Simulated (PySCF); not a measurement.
H$_{2}$Te, triplet, at the geometry of the source list (a higher spin typed on purpose: for a closed-shell molecule this is an excited state) (core potentials on Te). Base run: PBE0/def2-SVP (PySCF).

Input for PySCF:
```python
from pyscf import gto, scf, dft

mol = gto.M(
    atom='''
Te   -0.00170000    0.78910000    0.00000000
H    -1.13910000   -0.39800000    0.00000000
H     1.14080000   -0.39100000    0.00000000
''',
    basis='def2-svp',
    ecp={'Te': 'def2-svp'},
    spin=2,
    verbose=3,
)

mf = dft.UKS(mol)
mf.xc = 'pbe0'
mf.kernel()
```

The base run was repeated with changes; each row names its change, and settings that it needs were set with it.

```json
[
 {"change": "base", "ΔE vs base (kcal/mol)": "0.000", "<S^2>": "2.004", "SCF cycles": "10", "dipole (D)": "0.04"},
 {"change": "charge = 0; multiplicity = 7", "ΔE vs base (kcal/mol)": "452.0", "<S^2>": "12.002", "SCF cycles": "12", "dipole (D)": "0.70"},
 {"change": "charge = 2; multiplicity = 3; reference = restricted open-shell", "ΔE vs base (kcal/mol)": "(withheld)", "<S^2>": "2.000", "SCF cycles": "10", "dipole (D)": "-"},
 {"change": "charge = 0; multiplicity = 5; reference = restricted open-shell", "ΔE vs base (kcal/mol)": "(withheld)", "<S^2>": "6.000", "SCF cycles": "10", "dipole (D)": "(withheld)"},
 {"change": "charge = 1; multiplicity = 4", "ΔE vs base (kcal/mol)": "268.2", "<S^2>": "3.754", "SCF cycles": "17", "dipole (D)": "-"},
 {"change": "charge = 0; multiplicity = 1", "ΔE vs base (kcal/mol)": "(withheld)", "<S^2>": "0.000", "SCF cycles": "8", "dipole (D)": "(withheld)"},
 {"change": "charge = -1; multiplicity = 2", "ΔE vs base (kcal/mol)": "-52.89", "<S^2>": "0.754", "SCF cycles": "10", "dipole (D)": "-"},
 {"change": "reference = restricted open-shell", "ΔE vs base (kcal/mol)": "0.83", "<S^2>": "2.000", "SCF cycles": "10", "dipole (D)": "0.05"},
 {"change": "charge = 1; multiplicity = 4; reference = restricted open-shell", "ΔE vs base (kcal/mol)": "269.4", "<S^2>": "3.750", "SCF cycles": "15", "dipole (D)": "-"},
 {"change": "charge = 1; multiplicity = 2", "ΔE vs base (kcal/mol)": "117.7", "<S^2>": "0.754", "SCF cycles": "10", "dipole (D)": "-"},
 {"change": "charge = 0; multiplicity = 5", "ΔE vs base (kcal/mol)": "156.2", "<S^2>": "6.005", "SCF cycles": "11", "dipole (D)": "1.16"},
 {"change": "charge = 2; multiplicity = 3", "ΔE vs base (kcal/mol)": "566.9", "<S^2>": "2.002", "SCF cycles": "12", "dipole (D)": "-"}
]
```

Question: What belongs in the gaps?

Answer: 
- charge = 2; multiplicity = 3; reference = restricted open-shell, ΔE vs base (kcal/mol): 567.6
- charge = 0; multiplicity = 5; reference = restricted open-shell, ΔE vs base (kcal/mol): 157.8
- charge = 0; multiplicity = 5; reference = restricted open-shell, dipole (D): 1.18
- charge = 0; multiplicity = 1, ΔE vs base (kcal/mol): -88.8
- charge = 0; multiplicity = 1, dipole (D): 0.35

Open shells are given as the SCF converged; they aren't shown to be the lowest states, and a large step between rows can be another state.

All states are at the same geometry, so the differences are vertical. Another spin state of an ion may lie lower. Anions depend strongly on diffuse functions, and one that lies above the neutral species isn't bound at this level. A row whose <S^2> is well above S(S+1) is a mixture of spin states.
